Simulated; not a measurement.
`FBC1(F)C=N1` + H₂ → `BF` + `FC1C=N1` at 400 K and 1 bar (hydrogenolysis of a B–C bond).

Calculated with an electronic-structure code (gas phase, PBE0-D4/def2-TZVP geometries, no zero-point term in ΔE). CBS: MP2 limit from def2 TZ/QZ plus the TZ coupled-cluster correction, frozen cores. This one scheme is used for every species. One conformer a species, not always the lowest.

```json
{"species": "`FBC1(F)C=N1`", "CCSD(T)/CBS energy (Eh)": "-356.35270", "H − E (kJ/mol)": "140.8", "S (J/(mol·K))": "346.8"}
{"species": "H₂", "CCSD(T)/CBS energy (Eh)": "-1.17544", "H − E (kJ/mol)": "38.0", "S (J/(mol·K))": "139.0"}
{"species": "`BF`", "CCSD(T)/CBS energy (Eh)": "-125.82039", "H − E (kJ/mol)": "73.4", "S (J/(mol·K))": "234.2"}
{"species": "`FC1C=N1`", "CCSD(T)/CBS energy (Eh)": "-231.70883", "H − E (kJ/mol)": "117.9", "S (J/(mol·K))": "281.9"}
```

H − E and S are ideal-gas, rigid-rotor, harmonic terms from PBE0-D4/def2-TZVP, for one conformer and one mirror image of each species. For small species the MP2-based limit differs from directly extrapolated CCSD(T) by up to some mEh (0.8 for H₂); such offsets cancel only in part. 1 Eh = 2625.50 kJ/mol, R = 8.31446 J/(mol·K).

**Question.** By hand: ΔE, ΔH, ΔS and ΔG.

**Answer.** ΔE = (-125.82039) + (-231.70883) − (-356.35270) − (-1.17544) = -0.00108 Eh = -2.8 kJ/mol. Δ(H − E) = 73.4 + 117.9 − 140.8 − 38.0 = 12.5, so ΔH = 9.7 kJ/mol. ΔS = 234.2 + 281.9 − 346.8 − 139.0 = 30.3 J/(mol·K). ΔG = 9.7 − 400 × (30.3)/1000 = -2.4 kJ/mol.

**Question.** By hand: the equilibrium constant, and the temperature at which ΔG would vanish if ΔH and ΔS stayed fixed.

**Answer.** log₁₀ K = −ΔG/(RT ln 10) = 0.3. ΔG = 0 at ΔH/ΔS = 320 K, though so small a ΔH makes that figure unsure.

TΔS isn't small against ΔH here. The sign of ΔG lies within the doubt. A doubt of 5 kJ/mol in ΔE shifts log₁₀ K by 0.7 here. Other conformers and mirror images would add mixing entropy, several J/(mol·K) or more a flexible species. These are equilibria of isolated gas molecules and say nothing of rates. Largest T1 diagnostic: 0.013 (customary marks: 0.02 for closed shells, 0.045 for open ones).

Wall-clock times of runs on species here (2 to 8 atoms): PBE0-D4/def2-TZVP relaxation (4 runs), 0.15 to 36 s each; PBE0-D4/def2-TZVP vibrational analysis (4 runs), 0.15 s to 1.9 min each. They ran on 2 threads of Arm Neoverse V1 or Intel Xeon 6975P-C (where recorded). Some hosts were shared, and the program was a development build.
